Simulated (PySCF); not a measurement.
Labels have come off several samples. The candidates:

A. `CNC(=O)[C@H](C)C(N)=O`
B. SMILES Cn1ccc2ccccc21
C. SMILES [SiH3][C@@H]1CC[Si@H]1[SiH2]Cl

Spectrum 1. $^{13}$C{$^{1}$H} NMR (computed): δ 28.7 (CH2), 11.0 (CH2), 5.2 (CH).

Spectrum 2. $^{13}$C{$^{1}$H} NMR (computed): δ 178.4 (C), 171.1 (C), 53.3 (CH), 26.1 (CH3), 22.7 (CH3).

Spectrum 3. $^{13}$C{$^{1}$H} NMR (computed): δ 140.2 (C), 134.7 (C), 132.5 (CH), 126.3 (CH), 126.2 (CH), 124.8 (CH), 112.5 (CH), 106.5 (CH), 34.5 (CH3).

One conformer, gas phase, equivalent nuclei averaged, non-relativistic Hamiltonian. GFN2-xTB structure; NMR shieldings at PBE0/pcSseg-1/GIAO; PySCF 2.14.

Shifts are taken against calculated references (same method and geometry level): $^{13}$C (σref 186.93) against TMS. Acid and N–H amide carbonyl carbons lie up to 10 ppm further downfield in solution (hydrogen bonding). Shifts are as computed. Against solution values, carbons near 30 ppm lie about +3 ppm off and those near 130 ppm about +5 ppm. Of 1211 compounds with measured shifts, 218 miss one by over three times the rms of a fit or turn the order of signals round; such compounds aren't used in these exercises. Groups on amide-type nitrogens are kept apart (slow C–N rotation).

Q: Which spectrum belongs to which compound?

A: 1–C, 2–A, 3–B.

- Spectrum 1 (C): 3 $^{13}$C signals; δC 28.7 is an sp3 CH2 in a ring; δC 11.0 is an sp3 CH2 bonded to Si.
- Spectrum 2 (A): 5 $^{13}$C signals; δC 178.4 is an amide carbonyl carbon; δC 171.1 is an amide carbonyl carbon.
- Spectrum 3 (B): 9 $^{13}$C signals; δC 126.3 is an aromatic CH; δC 126.2 is an aromatic CH.

Run times: 3 timed runs behind this (PBE0/pcSseg-1 NMR shielding; inputs of 18 to 19 atoms) needed 28 to 81 s of wall time each, on one thread of Arm Neoverse N1 or Arm Neoverse V1 (where recorded). Some hosts were shared, so the times are rough.
